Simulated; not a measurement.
Values are calculated unless marked as measured or tabulated.
Q: Isoelectronic series with 62 electrons, all held in the configuration [Xe] 4f6 6s2, which need not be the ground one along the series. Code: a radial shooting solver on a logarithmic mesh with Libxc functionals. Model: scalar-relativistic Kohn-Sham, PBE, spin-polarised, spherical densities, finite nucleus; open shells are filled with parallel spins first (spin-orbit coupling, left out, can overturn this in heavy ions); Fermi nuclear charge, rms radius of each element as measured or else 0.836 A^(1/3) + 0.57 fm. Total energies (hartree) and mean radii <r> (bohr):

ion    E (hartree)  6s down   4f up  6s up
Sm     -10426.7492    4.419  0.9933  4.274
Dy4+   -12150.9234    2.614  0.6962  2.590
Er6+   -13071.8455    2.263  0.6260  2.247
Yb8+   -14032.6026    2.013  0.5726  2.001
Hf10+  -15033.8108    1.821  0.5298  1.812
W12+   -16076.1343    1.667  0.4942  1.660
Os14+  -17160.2642    1.541  0.4640  1.535
Pt16+  -18287.0449    1.434  0.4378  1.429
Hg18+  -19457.2776    1.341  0.4148  1.337
Pb20+  -20671.9145    1.261  0.3943  1.257
Po22+  -21931.9057    1.190  0.3760  1.187
Rn24+  -23238.1999    1.127  0.3595  1.124
Ra26+  -24592.3613    1.070  0.3445  1.068

Estimate the row of Gd2+.

A: E (hartree) -11269.3534; 6s down 3.175; 4f up 0.7982; 6s up 3.129.

Run times: 14 timed runs behind this needed 0.19 to 0.2 s of wall time each (median 0.2 s), on one thread (processor not recorded).
